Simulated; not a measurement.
Species: H₂Zn, SMILES `[ZnH2]` (charge 0, multiplicity 1).

Give a relaxed geometry from the program with PBE0-D3(BJ)/def2-TZVP.

Several could match; the one computed here: the end point of this relaxation (other conformers can exist; outside a Z-matrix the atoms follow the SMILES, hydrogens last).
Bonded distances (Å): Zn1–H2 1.545, Zn1–H3 1.545. Bond angles (°): H2–Zn1–H3 180.0.
